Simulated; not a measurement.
Reactions of `BC(Cl)I`.

Gas-phase electronic energies from the program, PBE0-D4/def2-TZVP geometries. CCSD(T)/CBS adds triple-zeta CCSD(T) − MP2 to the extrapolated MP2 energy (def2 sets, frozen cores). This one scheme is used for every species, atoms too. No spin–orbit coupling; open shells (•) take unrestricted orbitals. Spin–orbit coupling would lower the free atoms: a little for B, C, Cl; strongly for I. Elements past krypton have def2 core potentials. Bonds to As, I are less sure, by a few kJ/mol each and by 10 to 20 or more in all where they break to atoms, as the def2 sets lack core-valence functions. Scalar relativity is left out up to krypton. Each species was taken in one conformer, which may not be the lowest. Close contacts that the SMILES don't draw, and that count in the energies: I···B 2.47 Å in `BC(Cl)I`; I···B 2.50 Å in `BCI`.

Problem. Order these by ΔE at CCSD(T)/CBS, lowest first. (Estimate.)
A. `BC(Cl)I` + HCl → `ClC(Cl)I` + BH₃
B. `BC(Cl)I` + `OB[SiH2][AlH2]` → `BOB[SiH2][AlH2]` + `ClCI`
C. `BC(Cl)I` + `[SiH3]C[AsH2]` → `B[AsH]C[SiH3]` + `ClCI`
D. `BC(Cl)I` + `[NH2][AlH][OH]` → `B[O][AlH][NH2]` + `ClCI`
E. `BC(Cl)I` + `BCC(C)O` → `BCC(B)O` + `CC(Cl)I`
F. `BC(Cl)I` + H₂ → `BCI` + HCl
G. `BC(Cl)I` + `C=C(N)OC` → `BOC(=C)N` + `CC(Cl)I`
H. `BC(Cl)I` → B• + C• + Cl• + 3 H• + I•

Solution. G (-34.6 kcal/mol), D (-24.7 kcal/mol), F (-22.3 kcal/mol), B (-17.8 kcal/mol), C (+2.8 kcal/mol), E (+11.0 kcal/mol), A (+30.5 kcal/mol), H (+526.8 kcal/mol).

Largest T1 diagnostic: 0.017, for `BOB[SiH2][AlH2]`.

Wall times of runs on species here (2 to 14 atoms): PBE0-D4/def2-TZVP relaxation (18 runs), 0.15 s to 2.9 min each; PBE0-D4/def2-TZVP vibrational analysis (14 runs), 0.15 s to 3.6 min each. They ran on 2 to 4 threads of various AMD EPYC and Arm Neoverse processors (where recorded). Some hosts were shared with other jobs. The program was a development build.
